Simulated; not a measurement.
A set of 12 reactions (atomization), with CCSD(T)/CBS values in kJ/mol:

```json
{"reaction": "`C[CH2][Sn][NH2]` → 2 C• + 7 H• + N• + Sn•", "ΔE": "3864.5"}
{"reaction": "`[CH3][Cd][Cl]` → C• + Cd (atom) + Cl• + 3 H•", "ΔE": "1746.7"}
{"reaction": "`F[Si@@H]1[Se][Si@@H]1F` → 2 F• + 2 H• + Se• + 2 Si•", "ΔE": "2484.9"}
{"reaction": "`N[Si](N)(F)CF` → C• + 2 F• + 6 H• + 2 N• + Si•", "ΔE": "4565.2"}
{"reaction": "`C=C(F)[SiH2]Cl` → 2 C• + Cl• + F• + 4 H• + Si•", "ΔE": "3336.6"}
{"reaction": "`C=NC[TeH]` → 2 C• + 5 H• + N• + Te•", "ΔE": "3157.1"}
{"reaction": "`[F][Zn][BH][SiH3]` → B• + F• + 4 H• + Si• + Zn (atom)", "ΔE": "2209.9"}
{"reaction": "`BC#CBO` → 2 B• + 2 C• + 4 H• + O•", "ΔE": "3840.9"}
{"reaction": "`CCSS[SiH3]` → 2 C• + 8 H• + 2 S• + Si•", "ΔE": "4428.8"}
{"reaction": "`[SiH3][GaH2]` → Ga• + 5 H• + Si•", "ΔE": "1737.6"}
{"reaction": "`C[O][Mg][CH3]` → 2 C• + 6 H• + Mg (atom) + O•", "ΔE": "3515.0"}
{"reaction": "`FC1=C[C@H](F)[C@H]1F` → 4 C• + 3 F• + 3 H•", "ΔE": "4304.8"}
```

Program: an electronic-structure code. Geometries: PBE0-D4/def2-TZVP. ΔE: electronic, gas phase. CBS: MP2 limit from def2 TZ/QZ plus the TZ coupled-cluster correction, frozen cores. This one scheme is used for every species, atoms too. DFT in def2-TZVPP. B3LYP here is the variant with VWN-RPA as its local correlation; programs differ in this. No spin–orbit coupling; open shells (•) take unrestricted orbitals. Spin–orbit coupling would lower the free atoms: a little for B, C, Cl, F, O, S, Si; clearly for Ga, Se; strongly for Sn, Te. Elements past krypton have def2 core potentials. Bonds to Cd, Ga, Mg, Se, Sn, Te, Zn are less sure, by a few kJ/mol each and by 10 to 20 or more in all where they break to atoms, as the def2 sets lack core-valence functions. Scalar relativity is left out up to krypton. One conformer a species, not always the lowest.

(1) Give the mean, mean absolute and largest difference (level minus CCSD(T)/CBS, kJ/mol) for: r2SCAN-D4, PBE0-D4, B3LYP-D4, ωB97M-V, B2PLYP, PBE, r2SCAN, SCS-MP2/def2-TZVPP, CCSD/def2-TZVPP, HF/def2-QZVPP, MP2/def2-QZVPP, HF/CBS(def2), MP2/CBS(def2), CCSD/CBS(def2). (Best estimate.)

The largest T1 diagnostic in the set is 0.017, for Zn (atom) (customary mark 0.02).

CCSD(T)/CBS is a level of theory with its own doubt, and the functionals carry their triple-zeta basis error, so these figures describe this set and don't rank the functionals.

Results:

(1) The program gave:
| level | mean | mean absolute | largest |
| --- | --- | --- | --- |
| r2SCAN-D4 | 9.1 | 20.8 | 60.3 |
| PBE0-D4 | -0.3 | 27.5 | 77.4 |
| B3LYP-D4 | -8.0 | 17.2 | -51.0 |
| ωB97M-V | 4.2 | 18.9 | 39.4 |
| B2PLYP | -41.4 | 43.7 | -70.8 |
| PBE | 44.9 | 56.2 | 203.7 |
| r2SCAN | 4.7 | 20.5 | 57.0 |
| SCS-MP2/def2-TZVPP | -54.9 | 54.9 | -91.1 |
| CCSD/def2-TZVPP | -145.6 | 145.6 | -219.2 |
| HF/def2-QZVPP | -900.7 | 900.7 | -1363.8 |
| MP2/def2-QZVPP | 20.8 | 36.2 | 116.2 |
| HF/CBS(def2) | -899.7 | 899.7 | -1362.0 |
| MP2/CBS(def2) | 58.5 | 64.9 | 164.1 |
| CCSD/CBS(def2) | -51.7 | 51.7 | -91.9 |

Wall-clock times of runs on species here (6 to 13 atoms): PBE0-D4/def2-TZVPP single point (12 runs), 0.9 to 14 s each; r2SCAN-D4/def2-TZVPP single point (12 runs), 1.6 to 17 s each; B97M-V/def2-TZVPP single point (10 runs), 2.8 to 25 s each; MP2/def2-QZVPP single point (11 runs), 3.8 to 75 s each; PBE0-D4/def2-TZVP relaxation (12 runs), 5.5 s to 2.9 min each; CCSD(T)/def2-TZVPP single point (11 runs), 14 s to 8.4 min each. They ran on 2 to 4 threads of various Arm Neoverse and Intel Xeon processors (where recorded). Some hosts were shared with other jobs. The program was a development build.
